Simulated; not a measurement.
CH$_{6}$FNSi, SMILES `CN[SiH2]F` at its PBE0-D4/def2-TZVP geometry, where that method's forces vanish. The species carries charge 0 and has multiplicity 1.

```xyz
10

C    -0.4809    0.8700    0.9977
N     0.4125    0.4643   -0.0677
Si    0.2698   -0.9509   -0.9858
F     0.7309   -2.2918   -0.2316
H    -0.0946    0.6279    1.9941
H    -1.4392    0.3578    0.8837
H    -0.6803    1.9448    0.9582
H     1.2905    0.9582   -0.0752
H    -1.1606   -1.1612   -1.3065
H     1.1520   -0.8191   -2.1669
```

Q: What forces (eV/Å) does r2SCAN-D4/def2-TZVPP give on these atoms? (Best estimate.)

A: Computed: 
```
C1  -0.149  0.072  0.175
N2   0.104 -0.069 -0.167
Si3 -0.017 -0.009 -0.078
F4   0.009 -0.041  0.028
H5  -0.007  0.007 -0.001
H6   0.023  0.006 -0.002
H7   0.001 -0.011  0.009
H8   0.029  0.032  0.008
H9   0.029  0.010  0.005
H10 -0.022  0.002  0.022
```

Wall times of runs on this molecule (10 atoms): PBE0-D4/def2-TZVPP single point, 2.8 s; r2SCAN-D4/def2-TZVPP single point, 4.4 s; PBE0-D4/def2-TZVP relaxation, 51 s. They ran on 2 threads of AMD EPYC 7R13. The hosts were shared, so the times are rough. The program was a development build.
